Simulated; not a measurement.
Four-centre ligand exchange

Start structure (CH6BrFSi, singlet), relaxed at PBE0-D4/def2-TZVP:

```json
{"atom": "Si1", "x (Å)": "-0.6593", "y (Å)": "-0.8620", "z (Å)": "-0.3117"}
{"atom": "Br2", "x (Å)": "1.4205", "y (Å)": "-1.6843", "z (Å)": "-0.5952"}
{"atom": "H3", "x (Å)": "-1.4614", "y (Å)": "-1.4502", "z (Å)": "-1.4099"}
{"atom": "H4", "x (Å)": "-1.1245", "y (Å)": "-1.3802", "z (Å)": "0.9953"}
{"atom": "C5", "x (Å)": "-0.5963", "y (Å)": "0.9882", "z (Å)": "-0.3705"}
{"atom": "H6", "x (Å)": "2.1036", "y (Å)": "-0.1976", "z (Å)": "1.1013"}
{"atom": "F7", "x (Å)": "2.0864", "y (Å)": "0.4879", "z (Å)": "1.7317"}
{"atom": "H8", "x (Å)": "-1.6038", "y (Å)": "1.3927", "z (Å)": "-0.2365"}
{"atom": "H9", "x (Å)": "0.0440", "y (Å)": "1.3715", "z (Å)": "0.4264"}
{"atom": "H10", "x (Å)": "-0.2094", "y (Å)": "1.3339", "z (Å)": "-1.3310"}
```

The step: CH₅BrSi ([CH3][SiH2][Br]) + HF → CH₅FSi ([CH3][SiH2][F]) + HBr; bonds formed: Si1–F7, Br2–H6; bonds broken: Si1–Br2, H6–F7. Computed with an electronic-structure code (basis: def2-TZVPP and def2-QZVPP); correlated methods freeze the cores. Filled d shells of the heavier atoms are correlated. The def2 sets are not built for correlating such inner shells, so the correlated values are less sure here. Extrapolation: Hartree–Fock as exp(−7.88 √X), correlation as X^−2.97. Energies below are by CCSD(T) at an estimated basis limit (MP2 extrapolated from triple and quadruple zeta, plus CCSD(T) − MP2 in triple zeta).

**Question.** What are the electronic barrier and the energy of the step, from the start structure to the end structure? (Judge from chemistry; the value comes from the calculation.)

**Answer.** The calculation gives: Barrier 127.8 kJ/mol; step energy -29.5 kJ/mol (downhill); reverse barrier, their difference, 157.3 kJ/mol. Barrier and step energy count from the start structure, the reverse barrier from the end structure.

The saddle point: One imaginary mode of 324i cm⁻¹.
| pair | start (Å) | saddle (Å) | end (Å) |
| --- | --- | --- | --- |
| Si1–F7 | 3.68 | 1.98 | 1.62 |
| Br2–H6 | 2.36 | 1.84 | 1.43 |
| Si1–Br2 | 2.25 | 2.63 | 4.45 |
| H6–F7 | 0.93 | 1.03 | 2.04 |

Zero-point energy (harmonic, PBE0-D4): ZPE is 174.2 kJ/mol at the start and 171.0 kJ/mol at the saddle, so the barrier goes from 127.8 to 124.7 kJ/mol.

The T1 diagnostic stays at or below 0.010.

Labels in which every atom is bracketed show which atoms are joined, not bond orders.

For scale, one of the runs: CCSD(T)/def2-TZVPP, 236 basis functions, launched by `dft run in.yaml --threads 8 --pin off --events-out ev --progress --plain --max-ram 19148MiB`. Time: 82 s of wall clock on 8 CPU threads of an Arm Neoverse V2; the host was shared. Peak host memory: 4.4 GiB.
